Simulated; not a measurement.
NO, charge +1, singlet, at a GFN2-xTB geometry (a state made from the parent by changing its charge). Base run: HF/def2-SVP run with an electronic-structure code.

The program was given this input:
Input:
```yaml
crystal:
  periodic: [false, false, false]
  atoms:
    - {symbol: N, position_ang: [-0.00000000, -0.00000000, -0.56106207]}
    - {symbol: O, position_ang: [0.00000000, 0.00000000, 0.49092931]}
basis:
  gaussian:
    orbitals: def2-SVP
hamiltonian:
  xc: hf
total_charge: 1
```

The bond that is stretched is that between atoms 1 and 2. A test that says stable can miss a lower solution.

The base run was repeated with changes; each row names its change, and settings that it needs were set with it.

| change | ΔE vs base (kcal/mol) | <S^2> | stability test says |
|---|---|---|---|
| base | 0.000 | 0.000 | minimum (restricted orbitals) |
| spin_polarized = on; lower_state_search = off | 0.000 | 0.000 | undecided (no full test) |
| spin_polarized = on; lower_state_search = standard | 0.000 | 0.000 | minimum |
| bond × 1.25 | 113.1 | 0.000 | minimum (restricted orbitals) |
| spin_polarized = on; lower_state_search = off; bond × 1.25 | 113.1 | 0.000 | undecided (no full test) |
| spin_polarized = on; lower_state_search = standard; bond × 1.25 | 67.6 | 1.321 | minimum |
| bond × 1.5 | 238.8 | 0.000 | minimum (restricted orbitals) |
| spin_polarized = on; lower_state_search = off; bond × 1.5 | 102.1 | 2.026 | undecided (no full test) |
| spin_polarized = on; lower_state_search = standard; bond × 1.5 | 102.1 | 2.026 | minimum |
| bond × 1.8 | 282.5 | 0.000 | minimum (restricted orbitals) |
| spin_polarized = on; lower_state_search = off; bond × 1.8 | 314.9 | 0.000 | undecided (no full test) |
| spin_polarized = on; lower_state_search = standard; bond × 1.8 | 108.1 | 2.568 | minimum |
| bond × 2.2 | 301.7 | 0.000 | minimum (restricted orbitals) |
| spin_polarized = on; lower_state_search = off; bond × 2.2 | 325.7 | 0.000 | undecided (no full test) |
| spin_polarized = on; lower_state_search = standard; bond × 2.2 | 111.8 | 2.879 | minimum |
| bond × 3.0 | 318.0 | 0.000 | minimum (restricted orbitals) |
| spin_polarized = on; lower_state_search = off; bond × 3.0 | 326.0 | 0.000 | undecided (no full test) |
| spin_polarized = on; lower_state_search = standard; bond × 3.0 | 117.6 | 3.005 | minimum |

Where a bond breaks into two radicals, a solution with restricted orbitals usually stops being the lowest and lies too high; an unrestricted one lies lower at the price of spin contamination, which <S^2> shows.
